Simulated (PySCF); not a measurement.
C5H5NOSi.
Cartesian coordinates in Å at the GFN2-xTB level; atoms count from 1:
```xyz
13
C5H5NOSi angstrom
C     -2.4942    0.3922   -0.4589
C     -1.9101   -0.2034    0.7954
O     -2.5361   -0.4337    1.8004
C     -0.4991   -0.4793    0.6789
C      0.6840   -0.7171    0.6036
Si     2.4947   -1.0763    0.4742
C      2.9358   -0.5300   -1.2603
N      3.2097   -0.1958   -2.3207
H     -3.5558    0.5811   -0.3218
H     -2.3428   -0.2921   -1.2921
H     -1.9787    1.3218   -0.6941
H      3.2503   -0.2451    1.4100
H      2.7380   -2.5149    0.5676
```

Computed with TDDFT B3LYP/def2-SVPD, vertical, gas phase, core orbitals frozen in the response (PySCF).

Predict the UV-vis stick spectrum at this level.

```
state  λ (nm)  E (eV)       f  symmetry  main configurations (H = HOMO, L = LUMO)
   S1   331.8    3.74  0.0002         –                                 H→L (97%)
   S2   261.0    4.75  0.0001         –                               H-1→L (98%)
   S3   228.1    5.44   0.089        A′   H-2→L (67%), H→L+1 (14%), H-1→L+1 (11%)
   S4   209.4    5.92   0.033        A′                   H→L+1 (77%), H-2→L (8%)
   S5   199.6    6.21  0.0008         –              H-2→L+1 (85%), H-2→L+2 (12%)
   S6   191.8    6.46  0.0003         –                               H→L+2 (87%)
   S7   188.9    6.56  0.0000         –                               H→L+3 (94%)
   S8   187.2    6.62   0.015        A′                               H-3→L (94%)
```

Triplets, Tamm–Dancoff:

| state | E (eV) | λ (nm) | main configurations (H = HOMO, L = LUMO) |
| --- | --- | --- | --- |
| T1 | 3.22 | 385.5 | H→L (96%) |
| T2 | 4.05 | 306.0 | H-2→L (93%) |
| T3 | 4.44 | 279.2 | H-1→L (94%) |

The lowest singlet lies at 3.74 eV (332 nm, ultraviolet) and is dark (f under 0.0005); its leading configuration is HOMO→LUMO (97%). The most intense listed level is S3 at 5.44 eV (228 nm, f = 0.089), 1.70 eV above S1. Löwdin shares by element: HOMO oxygen 68%, carbon 27% or more; LUMO carbon 57% or more, oxygen 23% (atoms not listed hold the other 19%). Weighted by f, the mean energy of these states is 5.69 eV. The oscillator strengths of these states sum to 0.139; summed over the whole spectrum of an exact calculation they would give the number of electrons, 64 (Thomas–Reiche–Kuhn). The listed states span 2.88 eV, and the widest gap between neighbours is 1.01 eV (S1 to S2). No computed singlet lies in the visible range (380 to 750 nm); the lowest, at 332 nm, stands 0.47 eV above its violet end (3.26 eV); a Tamm–Dancoff triplet lies at 385 nm, without intensity as long as spin–orbit coupling is left out. Symmetry labels in Cs follow from the direction of the transition dipole and are given only for states with f of 0.002 or more. Singlets were solved by full linear response, triplets in the Tamm–Dancoff approximation.

Time: 49 s. Hardware: an Arm Neoverse N1 with one thread (shared host).
